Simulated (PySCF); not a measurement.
**Rn (radon, neutral) across methods**

[Xe] 4f14 5d10 6s2 6p5 6d1, one real determinant (an excited configuration). Computed with PySCF 2.14 in aug-cc-pV5Z-PP with ECP60MDF (8s8p6d4f3g2h, 139 functions), with a scalar-relativistic core potential.

```tsv
method	E (hartree)	mean ε 6p α (eV)	mean ε 6p β (eV)	mean ε 6d α (eV)	Σ⟨r²⟩ (bohr²)	⟨S²⟩
LDA	-288.0142	-10.769	-10.056	-0.174	85.24	2.001
UHF	-287.20293	-15.070	-13.815	-1.575	86.33	2.006
PBE	-288.3682	-10.637	-9.867	-0.220	85.56	2.002
r2SCAN	-288.4679	-11.072	-10.196	-0.216	85.17	2.003
PBE0	-288.3576	-11.959	-11.082	-0.645	85.25	2.002
```

⟨L²⟩ = 7.96 against 12 for a pure F term, so this real determinant mixes terms. Energies and moments cover only the electrons outside the core potential. Spin-orbit coupling, absent here, splits the open shell strongly. The outer electron is Rydberg-like, and this basis confines it to a smaller radius and binds it less than a complete one would.
